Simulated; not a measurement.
Reaction: NaOH (SMILES [Na][OH]) → NaOH (parent SMILES [OH][Na], triplet)
Each species at its own B3LYP-D3(BJ)/def2-TZVP minimum.

Quantity: adiabatic triplet-singlet gap (electronic), in kcal/mol. Radicals and triplets start from unrestricted determinants; spin-orbit coupling is neglected. Correlated methods leave the cores frozen. No relativity. CBS(X,Y): correlation extrapolated as X^-3, Hartree-Fock from the larger set. A bracket is a step between two methods taken in the basis named. The spin of HNaO (parent SMILES [OH][Na], triplet) was assumed, and the state is the lowest solution found for it.

CCSD(T)/CBS(def2-TZVPP,def2-QZVPP) + [CCSDT(Q) - CCSD(T)]/def2-QZVPP + [CCSDTQ - CCSDT(Q)]/def2-SVP gives 78.7 kcal/mol.

Question: What does PBE/def2-TZVPD give here, and how do the other levels compare?

Answer: PBE gives 74.0 kcal/mol, 4.7 kcal/mol below it. Differences of the others: r2SCAN/def2-TZVPD -5.7; B3LYP/def2-TZVPD -6.2; PBE0/def2-TZVPD -8.7; wB97M-V/def2-TZVPD -1.6; CCSD(T)/CBS(def2-TZVPP,def2-QZVPP) 0.1 kcal/mol.
